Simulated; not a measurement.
The structure below was handed to an optimiser as a first guess. SiH(Me)3, multiplicity 3.

```xyz
14

Si     0.0836     0.2211     0.4510
C     -0.9765     1.3947    -0.6730
C      1.7754    -0.1058    -0.3101
C     -0.8820    -1.4057     0.6477
H      0.2820     0.8477     1.7837
H     -1.0829     0.9558    -1.6819
H     -1.9047     1.5754    -0.2643
H     -0.3991     2.2944    -0.7905
H      2.3579    -0.7626     0.3589
H      1.6572    -0.5853    -1.2831
H      2.3562     0.8321    -0.4067
H     -1.0011    -1.9141    -0.2962
H     -1.8912    -1.2657     1.1392
H     -0.3749    -2.0819     1.3252
```
Charge 0, spin multiplicity 3.

Calculation: PBE0/def2-TZVP, unrestricted as run.

After 87 energy evaluations the energy has fallen by 95.8 kcal/mol and it ends as a complex of C2H7Si + CH3 (closest contact H8···H12 3.1 Å), SMILES C[SiH]C.[CH3]. Against the intended bonding: No longer counted as bonds: Si1–C2 (1.94 → 4.17 Å). The end point (Cs): very flat minimum (lowest mode 12 cm⁻¹; its symmetry is not resolved).

Final geometry:
```xyz
14

Si     0.6622     0.0024     1.3089
C     -1.6339     1.6124    -1.7728
C      1.8627    -0.0967    -0.1306
C     -0.7126    -1.2679     1.1710
H      1.3898    -0.1571     2.6051
H     -1.0707     1.8889    -2.6523
H     -2.6205     1.1851    -1.8784
H     -1.2248     1.7942    -0.7886
H      2.3293    -1.0864    -0.1760
H      1.3468     0.0777    -1.0777
H      2.6562     0.6468    -0.0318
H     -1.2859    -1.1199     0.2528
H     -1.3987    -1.1972     2.0173
H     -0.2999    -2.2822     1.1531
```

At this level the state lies 90.0 kcal/mol above the end found at multiplicity 1. At the end point <S²> = 2.01. Which piece holds the spin is not read from the run. Distances between the pieces and their soft modes are only loosely converged. Bonds are judged by distance (1.2 times the sum of covalent radii, 1.32 for bridging hydrogen, 1.5 where pieces are held stiffly; atoms across a flat four-ring of two O, N, S or halogen bridges, and doubly bridged s-block atoms, are not joined).
